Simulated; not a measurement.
Reactions of C2H10BN (`[BH3-][NH+](C)C`).

Calculated with an electronic-structure code (gas phase, PBE0-D4/def2-TZVP geometries, no zero-point term in ΔE). CBS: MP2 limit from def2 TZ/QZ plus the TZ coupled-cluster correction, frozen cores. This one scheme is used for every species, atoms too. Functionals use def2-TZVPP. B3LYP here is the variant with VWN-RPA as its local correlation; programs differ in this. No spin–orbit coupling; open shells (•) take unrestricted orbitals. Spin–orbit coupling would lower the free atoms: a little for B, C. One conformer a species, not always the lowest.

```json
{"reaction": "`[BH3-][NH+](C)C` → `C[BH-](C)[NH3+]`", "B3LYP-D4 (kJ/mol)": "-93", "B97M-V (kJ/mol)": "-104", "PBE-D4 (kJ/mol)": "-98", "CCSD/CBS(def2) (kJ/mol)": "-95"}
{"reaction": "`[BH3-][NH+](C)C` → `[BH3-][NH2+]C` + `[CH2]` (triplet)", "B3LYP-D4 (kJ/mol)": "412", "B97M-V (kJ/mol)": "418", "PBE-D4 (kJ/mol)": "424", "CCSD/CBS(def2) (kJ/mol)": "409"}
{"reaction": "`[BH3-][NH+](C)C` → B• + 2 C• + 10 H• + N•", "B3LYP-D4 (kJ/mol)": "5013", "B97M-V (kJ/mol)": "4991", "PBE-D4 (kJ/mol)": "5054", "CCSD/CBS(def2) (kJ/mol)": "4931"}
{"reaction": "BH₃ + dimethylamine → `[BH3-][NH+](C)C`", "B3LYP-D4 (kJ/mol)": "-159", "B97M-V (kJ/mol)": "-167", "PBE-D4 (kJ/mol)": "-179", "CCSD/CBS(def2) (kJ/mol)": "-160"}
```

(1) Give the CCSD(T)/CBS values in the same order. (An estimate is asked.)

Largest T1 diagnostic: 0.014, for B•.

Results:

(1) Computed: -95, 421, 4984, -168 kJ/mol.

Wall times of runs on species here (3 to 14 atoms): PBE0-D4/def2-TZVPP single point (6 runs), 0.45 to 2.8 s each; B3LYP-D4/def2-TZVPP single point (6 runs), 0.55 to 4.7 s each; PBE0-D4/def2-TZVP relaxation (6 runs), 2 to 19 s each; PBE0-D4/def2-TZVP vibrational analysis (6 runs), 1.9 s to 2.5 min each. They ran on 2 to 4 threads of AMD EPYC 7R13 or Arm Neoverse V1 (where recorded). Some hosts were shared, so the times are rough. The program was a development build.
